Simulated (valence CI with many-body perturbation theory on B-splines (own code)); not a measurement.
# Bh⁷⁶⁺: calculated level list

Method: relativistic CI+MBPT: three valence electrons over a frozen Dirac-Fock core [Ar] 3d10, radial functions for each j: 11 s, 11 p, 9 d, 7 f, 5 g, 2 h, 1 i, with the one-electron correlation potential Σ1, the two-electron term Σ2, the three-electron term Σ3, Breit, model QED; selected CI, second order for the rest (own B-spline code, finite nucleus).

The last digits are not significant, and no measured levels were compared; by estimate large intervals hold to a few tenths of a per cent, small ones and those within an open d or f shell to about a per cent.

Levels 46 to 71 of 71, with energies above the lowest level, (4s^2 4p1/2) J=1/2. "Leading %" is the weight of the configuration and term that name the level; weights of strongly mixed levels are sums over their largest components and can fall short. In the jj column 3d3/2^4 stands for four electrons in 3d with j = 3/2. Lifetimes count E1, E2, E3, M1 and M2 decay at the calculated energies, and are blank where another channel may lead or the interval is too uncertain; long ones can be off by a factor of two.

| No. | Configuration | Term | J | E (Ry) | Leading % | g | Leading jj | Lifetime |
| --- | --- | --- | --- | --- | --- | --- | --- | --- |
| 46 | 4s4p4d | ⁴F° | 9/2 | 150.81 | 100 | 1.321 | 4s 4p3/2 4d5/2 (100 %) | 352 ps |
| 47 | 4s4p4d | ²D° | 5/2 | 152.18 | 45 | 1.350 | 4s 4p3/2 4d5/2 (99 %) | 208 fs |
| 48 | 4s4p4d | ²F° | 7/2 | 152.78 | 51 | 1.248 | 4s 4p3/2 4d5/2 (98 %) | 264 fs |
| 49 | 4s4p4d | ²D° | 3/2 | 152.97 | 45 | 1.124 | 4s 4p3/2 4d5/2 (98 %) | 242 fs |
| 50 | 4s4p4d | ²F° | 7/2 | 153.74 | 64 | 1.218 | 4s 4p3/2 4d5/2 (100 %) | 50.9 fs |
| 51 | 4s4p4d | ²P° | 1/2 | 154.31 | 83 | 0.743 | 4s 4p3/2 4d5/2 (98 %) | 354 fs |
| 52 | 4s4p4d | ²P° | 3/2 | 154.78 | 72 | 1.304 | 4s 4p3/2 4d5/2 (99 %) | 48.9 fs |
| 53 | 4s4p4d | ²D° | 5/2 | 155.15 | 60 | 1.113 | 4s 4p3/2 4d5/2 (98 %) | 48.2 fs |
| 54 | 4p²4d | ²F | 5/2 | 156.03 | 48 | 0.951 | 4p1/2 4p3/2 4d3/2 (97 %) | 89.7 fs |
| 55 | 4p²4d | ⁴F | 3/2 | 156.33 | 42 | 0.892 | 4p1/2 4p3/2 4d3/2 (99 %) | 65.3 fs |
| 56 | 4p²4d | ⁴D | 1/2 | 156.38 | 80 | 0.170 | 4p1/2 4p3/2 4d3/2 (100 %) | 64.5 fs |
| 57 | 4p²4d | ²G | 7/2 | 156.87 | 56 | 1.007 | 4p1/2 4p3/2 4d3/2 (98 %) | 66.8 fs |
| 58 | 4p²4d | ²D | 3/2 | 158.45 | 41 | 1.154 | 4p1/2 4p3/2 4d3/2 (96 %) | 27.4 fs |
| 59 | 4p²4d | ²D | 5/2 | 158.56 | 37 | 1.133 | 4p1/2 4p3/2 4d3/2 (95 %) | 29.4 fs |
| 60 | 4p²4d | ²P | 1/2 | 158.66 | 38 | 1.686 | 4p1/2 4p3/2 4d3/2 (95 %) | 31.5 fs |
| 61 | 4s4d² | ⁴F | 3/2 | 162.99 | 72 | 0.525 | 4s 4d3/2^2 (96 %) | 25.0 fs |
| 62 | 4s4d² | ⁴F | 5/2 | 163.84 | 37 | 1.046 | 4s 4d3/2^2 (93 %) | 21.8 fs |
| 63 | 4s4d² | ⁴P | 1/2 | 164.67 | 49 | 2.114 | 4s 4d3/2^2 (95 %) | 23.1 fs |
| 64 | 4p²4d | ⁴D | 7/2 | 166.39 | 49 | 1.301 | 4p1/2 4p3/2 4d5/2 (99 %) | 69.7 fs |
| 65 | 4p²4d | ²G | 9/2 | 166.77 | 63 | 1.170 | 4p1/2 4p3/2 4d5/2 (94 %) | 109 fs |
| 66 | 4p²4d | ²P | 3/2 | 167.19 | 50 | 1.321 | 4p1/2 4p3/2 4d5/2 (98 %) | 72.9 fs |
| 67 | 4p²4d | ²D | 5/2 | 167.35 | 39 | 1.099 | 4p1/2 4p3/2 4d5/2 (96 %) | 76.7 fs |
| 68 | 4p²4d | ⁴P | 5/2 | 168.43 | 44 | 1.288 | 4p1/2 4p3/2 4d5/2 (97 %) | 63.7 fs |
| 69 | 4p²4d | ²F | 7/2 | 168.48 | 64 | 1.130 | 4p1/2 4p3/2 4d5/2 (93 %) | 82.8 fs |
| 70 | 4p²4d | ²D | 3/2 | 168.95 | 59 | 0.928 | 4p1/2 4p3/2 4d5/2 (96 %) | 70.7 fs |
| 71 | 4p²4d | ²P | 1/2 | 168.97 | 52 | 1.215 | 4p1/2 4p3/2 4d5/2 (95 %) | 89.5 fs |

Run time: the calculation behind this needed 97 s on one thread of Arm Neoverse V2. The host was shared, so the time is rough.
